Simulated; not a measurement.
Initial-state core-level shifts of the seaborgium ion Sg2+ when its valence configuration changes from [Rn] 5f14 6d3 7s1. Method: scalar-relativistic Kohn-Sham, PBE, spin-polarised, spherical densities, finite nucleus; open shells are filled with parallel spins first (spin-orbit coupling, left out, can overturn this in heavy ions); Fermi nuclear charge, rms radius 5.97 fm (estimated from 0.836 A^(1/3) + 0.57 fm); computed with a radial shooting solver on a logarithmic mesh with Libxc functionals. Shifts are changes of the shell-averaged eigenvalues in eV (positive: less bound); the change of the density at the nucleus, which sets a Mossbauer isomer shift, is in e/bohr^3, on a base of 2.341e+07.

| valence | 2s | 3p | 4p | 6s | density at nucleus |
|---|---|---|---|---|---|
| 5f12 6d3 7s1 7p2 | -23.624 | -24.725 | -24.264 | -16.560 | +1105 |
| 5f12 6d5 7s1 | -15.174 | -16.358 | -15.940 | -8.457 | +902 |
| 5f13 6d4 7s1 | -7.510 | -8.076 | -7.887 | -4.295 | +445 |
| 5f14 6d3 7s0.5 7p0.5 | -0.959 | -0.959 | -0.961 | -0.952 | -486 |
| 5f14 6d3 7p1 | -1.904 | -1.905 | -1.909 | -1.891 | -985 |
| 5f14 6d2 7s2 | -2.166 | -2.133 | -2.117 | -2.114 | +1012 |
| 5f13.5 6d3 7s1.5 | -4.858 | -5.118 | -5.020 | -3.257 | +726 |
| 5f13 6d3 7s2 | -9.834 | -10.363 | -10.156 | -6.535 | +1504 |
| 5f11 6d3 7s2 7p2 | -34.474 | -36.180 | -35.399 | -23.313 | +2958 |

Cost: 10 timed runs behind this needed 0.46 to 0.49 s of wall time each (median 0.48 s), on one thread (processor not recorded).
